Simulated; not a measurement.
Reaction R1 + R2 → P1 + P2, each structure at its B3LYP-D3(BJ)/def2-SVP stationary point, reached from a drawn start (curvature not checked).
R1: H11NO3Si4 (SMILES N[Si](O[SiH3])(O[SiH3])O[SiH3]), charge 0, multiplicity 1.
P1, H10O4Si4 (SMILES O[Si](O[SiH3])(O[SiH3])O[SiH3]) (charge 0, multiplicity 1, Z-matrix in Å and degrees):
```
Si
O 1 1.6394
O 1 1.6430 2 112.23
O 1 1.6455 2 107.69 3 118.07
O 1 1.6459 2 106.73 4 121.72
H 5 0.9637 1 117.32 2 159.67
Si 2 1.6685 1 140.48 3 96.51
Si 3 1.6696 1 137.03 2 95.01
Si 4 1.6697 1 136.92 2 11.46
H 8 1.4868 3 107.81 1 -159.56
H 9 1.4870 4 107.57 1 170.93
H 7 1.4874 2 107.55 1 -163.35
H 7 1.4891 12 109.52 2 119.72
H 9 1.4896 11 109.54 4 -119.86
H 8 1.4899 10 109.48 3 119.72
H 7 1.4903 12 109.54 13 120.15
H 9 1.4903 11 109.62 14 -119.89
H 8 1.4906 10 109.69 15 119.90
```
R2, H2O (SMILES O) (charge 0, multiplicity 1, Z-matrix in Å and degrees):
```
O
H 1 0.9667
H 1 0.9667 2 103.09
```
P2: NH3 (SMILES N), charge 0, multiplicity 1.

P less R. No zero-point or thermal terms. One arrangement of each flexible species, with no search for the lowest.

Cores are frozen in the correlated methods. CBS(a, b) extrapolates the correlation energy as X⁻³ and adds the Hartree–Fock energy of set b.

Programs: an electronic-structure code. All values are computed, each at the level named.

Q: What reaction energy does CCSD(T)/cc-pV(D+d)Z give?

A: -51 kJ/mol

Q: What reaction energy does wB97X-V/def2-TZVPP give?

A: -47 kJ/mol

Q: Estimate the reaction energy that MP2/CBS(cc-pV(T+d)Z, cc-pV(Q+d)Z) + ΔCCSD(T)/cc-pV(D+d)Z returns for this input.

A: -46 kJ/mol
